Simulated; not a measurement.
(Et2In-mu-NHMe)2 (C₁₀H₂₈In₂N₂). Total charge 0; singlet. Geometry PBE-D4/def2-SVP, basis def2-TZVP.

```json
{"run": "A", "HOMO (eV)": "-6.26", "LUMO (eV)": "-0.09"}
{"run": "B", "HOMO (eV)": "-5.02", "LUMO (eV)": "-0.70"}
{"run": "C", "HOMO (eV)": "-5.30", "LUMO (eV)": "-0.48"}
{"run": "D", "HOMO (eV)": "-5.08", "LUMO (eV)": "-0.83"}
{"run": "E", "HOMO (eV)": "-6.41", "LUMO (eV)": "0.12"}
```

In the def2 sets In takes a core potential; there is no spin–orbit coupling. Single mean-field runs in def2-TZVP are fitted with def2-universal-jkfit.

**Question.** The runs used PBE, PBE0, r2SCAN, r2SCAN0, revPBE. Estimate which is which.

**Answer.** A PBE0 (25 % exact exchange); B revPBE (0 % exact exchange); C r2SCAN (0 % exact exchange); D PBE (0 % exact exchange); E r2SCAN0 (25 % exact exchange). Exact exchange lowers occupied and raises empty levels; among semilocal functionals meta-GGAs tend to open the gap a little, and such runs are hard to tell apart. The gap grows from 4.25 eV (PBE) to 6.54 eV (r2SCAN0).

Run times: 5 timed runs behind this (inputs of 42 atoms) took 3.8 to 7 s of wall time each (median 5.5 s), on one NVIDIA H100 GPU, with 2 threads of AMD EPYC 7R13. Of these: PBE-D4/def2-TZVP single point, 3.8 s. The hosts and some GPUs were shared, so the times are rough. The program was a development build.
